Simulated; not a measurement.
K+, configuration [Ar].

Calculated with a radial shooting solver on a logarithmic mesh with Libxc functionals: Dirac Kohn-Sham, PW91, spin-unpolarised, spherical densities, point nucleus.

Energy parts (hartree):
part                       energy
total                  -602.13922
kinetic                 606.30275
electron-nucleus      -1429.38722
Hartree                 254.41869
exchange-correlation    -33.47344

Orbitals (lengths in bohr, moments of r in powers of bohr; <r^-3> diverges for s and p1/2):
[
 {"orbital": "1s1/2", "occ.": "2", "eigenvalue (hartree)": "-129.6941", "<1/r>": "18.72", "<r^-3>": "-", "<r^2>": "0.008836"},
 {"orbital": "2s1/2", "occ.": "2", "eigenvalue (hartree)": "-13.21683", "<1/r>": "3.805", "<r^-3>": "-", "<r^2>": "0.1782"},
 {"orbital": "2p1/2", "occ.": "2", "eigenvalue (hartree)": "-10.59955", "<1/r>": "3.727", "<r^-3>": "-", "<r^2>": "0.1510"},
 {"orbital": "2p3/2", "occ.": "4", "eigenvalue (hartree)": "-10.49313", "<1/r>": "3.692", "<r^-3>": "153.0", "<r^2>": "0.1530"},
 {"orbital": "3s1/2", "occ.": "2", "eigenvalue (hartree)": "-1.52520", "<1/r>": "1.102", "<r^-3>": "-", "<r^2>": "1.856"},
 {"orbital": "3p1/2", "occ.": "2", "eigenvalue (hartree)": "-0.92359", "<1/r>": "0.9650", "<r^-3>": "-", "<r^2>": "2.394"},
 {"orbital": "3p3/2", "occ.": "4", "eigenvalue (hartree)": "-0.91366", "<1/r>": "0.9580", "<r^-3>": "14.38", "<r^2>": "2.423"}
]

The highest occupied level is 3p3/2 at -24.862 eV. The density falls to 0.001 e/bohr^3 at r = 3.31 bohr. Summed over all electrons, <r^2> = 19.48 bohr^2, which gives a Langevin (diamagnetic) susceptibility term of -15.4 x 10^-6 cm^3/mol. For comparison, the ionisation energy in NIST's Atomic Spectra Database is 31.625 eV (measured). In exact Kohn-Sham theory the highest level is minus the ionisation energy, but local and semilocal functionals leave it too shallow, through self-interaction and a potential that decays too fast; potentials with the right tail come closer.

Cost: the run behind this took 0.09 s on one thread (processor not recorded).
